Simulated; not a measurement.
Reaction (substitution at a C–O bond): `C=NC(=N)OC` + `[OH][In]([F])[SH]` → `C[O][In]([F])[SH]` + `C=NC(=N)O`

Calculated with an electronic-structure code (gas phase, PBE0-D4/def2-TZVP geometries, no zero-point term in ΔE). CCSD(T)/CBS adds triple-zeta CCSD(T) − MP2 to the extrapolated MP2 energy (def2 sets, frozen cores). DFT in def2-TZVPP. B3LYP here is the variant with VWN-RPA as its local correlation; programs differ in this. Elements past krypton have def2 core potentials. For In outer-core shells are correlated without core-valence functions, which leaves a few kJ/mol of doubt a bond. One conformer a species, not always the lowest.

`C=NC(=N)OC`:

Cartesian coordinates in Å:
```
C -0.238 0.897 -2.063
N -0.461 -0.270 -1.628
C -0.218 -0.553 -0.270
N -0.416 -1.694 0.237
O 0.239 0.475 0.452
C 0.489 0.206 1.823
H 0.137 1.713 -1.443
H -0.432 1.096 -3.116
H -0.761 -2.313 -0.491
H 0.850 1.141 2.248
H -0.426 -0.117 2.323
H 1.237 -0.581 1.929
```

`[OH][In]([F])[SH]`:

Z-matrix (Å, degrees):
```
In
F 1 1.952
S 1 2.344 2 118.1
O 1 1.963 2 112.4 3 180.0
H 3 1.346 1 91.4 2 -0.1
H 4 0.962 1 110.9 2 0.1
```

`C[O][In]([F])[SH]`:

Cartesian coordinates in Å:
```
C -0.808 -1.288 0.821
O -0.297 -0.683 -0.348
In 0.617 1.051 -0.299
F 0.769 1.737 1.518
S 1.490 2.263 -2.107
H -0.516 -0.776 1.745
H -1.903 -1.312 0.780
H -0.446 -2.320 0.878
H 1.092 1.329 -2.989
```

`C=NC(=N)O`:

Cartesian coordinates in Å:
```
C -1.292 0.444 0.845
N -0.416 -0.456 0.692
C 0.559 -0.284 -0.302
N 1.479 -1.119 -0.527
O 0.467 0.845 -1.028
H -1.336 1.355 0.245
H -2.043 0.301 1.620
H 1.384 -1.900 0.115
H 1.197 0.816 -1.659
```

```csv
level,ΔE (kJ/mol)
r2SCAN-D4,19.0
PBE,16.9
r2SCAN,18.5
B3LYP,17.3
SCS-MP2/def2-TZVPP,21.2
SCS-MP2/def2-QZVPP,21.2
HF/CBS(def2),16.3
CCSD/CBS(def2),19.6
```

Question: What does CCSD(T)/CBS give? (An estimate is asked.)

Answer: Computed: +20.3 kJ/mol. The listed levels differ from it by -1.3, -3.4, -1.8, -3.0, 0.9, 0.9, -4.0, -0.7 kJ/mol.

Largest T1 diagnostic among the species: 0.016.

In def2-TZVPP, CCSD(T) changes the Hartree–Fock value by +3.7 kJ/mol (the triples alone add +0.6 kJ/mol) and MP2 changes it by +6.3 kJ/mol.

CCSD(T)/CBS has its own doubt, a few kJ/mol and more with outer-core shells, so smaller differences from it don't rank the levels.

Wall times of runs on species here (6 to 12 atoms): PBE0-D4/def2-TZVPP single point (4 runs), 2.5 to 3.2 s each on 2 to 4 threads; r2SCAN-D4/def2-TZVPP single point (4 runs), 3.7 to 6 s each on 2 to 4 threads; CCSD(T)/def2-QZVPP single point, 9.5 s on one NVIDIA H100 GPU, with 2 threads; PBE0-D4/def2-TZVP relaxation (4 runs), 35 s to 1.8 min each on 2 to 4 threads; CCSD(T)/def2-TZVPP single point (4 runs), 5.5 s to 3.8 min each on 2 to 4 threads, plus one NVIDIA H100 GPU for one of the runs; PBE0-D4/def2-TZVP vibrational analysis (3 runs), 2 to 2.5 min each on 2 to 4 threads. They ran on various AMD EPYC, Arm Neoverse and Intel Xeon processors. The hosts and some GPUs were shared, so the times are rough. The program was a development build.
